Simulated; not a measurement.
Species: Li III. Configuration: 1s0.5 2p0.5 (fractional occupations, a model configuration).

All-electron calculation, Dirac Kohn-Sham, PBEsol, spin-unpolarised, spherical densities, finite nucleus; open shells are shared between the two j in proportion to 2j + 1; Fermi nuclear charge, rms radius 2.444 fm. Program: a radial shooting solver on a logarithmic mesh with Libxc functionals.

Energy parts (hartree):
total: -2.75403
kinetic: 2.74199
electron-nucleus: -5.54864
Hartree: 0.46139
exchange-correlation: -0.40878

Orbitals (lengths in bohr, moments of r in powers of bohr; r(max) is where P^2 peaks; r(90%) holds 90 % of the orbital's charge):
| orbital | occ. | eigenvalue (hartree) | r(90%) | <r^2> | r(max) |
|---|---|---|---|---|---|
| 1s1/2 | 0.5 | -4.03358 | 0.886 | 0.3323 | 0.3290 |
| 2p1/2 | 0.166667 | -0.77654 | 3.00 | 4.200 | 1.494 |
| 2p3/2 | 0.333333 | -0.77644 | 3.00 | 4.201 | 1.495 |

The highest occupied level is 2p3/2 at -21.128 eV. Summed over all electrons, <r^2> = 2.267 bohr^2, which gives a Langevin (diamagnetic) susceptibility term of -1.8 x 10^-6 cm^3/mol. The density falls to 0.001 e/bohr^3 at r = 2.79 bohr. The electron density at the nucleus is 4.442 e/bohr^3.

Cost: the run behind this took 0.05 s of wall time on one thread (processor not recorded).
